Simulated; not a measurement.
Dispersion coefficients C6 (hartree bohr^6) between ground-configuration atoms and ions, from the Casimir-Polder integral (3/pi) of alpha_A(iw) alpha_B(iw). Calculated with a radial shooting solver on a logarithmic mesh with Libxc functionals: scalar-relativistic Kohn-Sham, LDA (Slater exchange, Perdew-Wang correlation), spin-polarised, spherical densities, finite nucleus; open shells are filled with parallel spins first (spin-orbit coupling, left out, can overturn this in heavy ions); Fermi nuclear charge, rms radius of each element as measured or else 0.836 A^(1/3) + 0.57 fm. Response by self-consistent Sternheimer equations with the Hartree and adiabatic LDA kernel, the relativistic mass of each level held fixed and spin-orbit coupling left out. For heavy and open-shell atoms this level of theory can miss by tens of per cent.

C6,Ar,I,I+,N,Ta,Xe2+,F3+
Ar,70.68,,,,,,
I,159.2,370.8,,,,,
I+,111.2,253.3,175.7,,,,
N,44.41,101.1,70.11,28.01,,,
Ta,236.4,576.5,381.7,152.5,967.6,,
Xe2+,80.01,178.4,125.6,50.11,261.2,91.22,
F3+,7.220,15.53,11.25,4.473,21.79,8.425,0.8392

Static polarisabilities (bohr^3): Ar ([Ar]) 12.03, I ([Kr] 4d10 5s2 5p5) 34.12, I+ ([Kr] 4d10 5s2 5p4) 20.32, N ([He] 2s2 2p3) 8.191, Ta ([Xe] 4f14 5d3 6s2) 77.30, Xe2+ ([Kr] 4d10 5s2 5p4) 12.70, F3+ ([He] 2s2 2p2) 0.9295. The combination rule 2 Ca Cb / ((alpha_b/alpha_a) Ca + (alpha_a/alpha_b) Cb) gives 19.94 for Ta-F3+, against 21.79 from the integral.

Cost: 7 timed runs behind this took 0.19 to 1.6 s of wall time each (median 1.2 s), on one thread (processor not recorded).
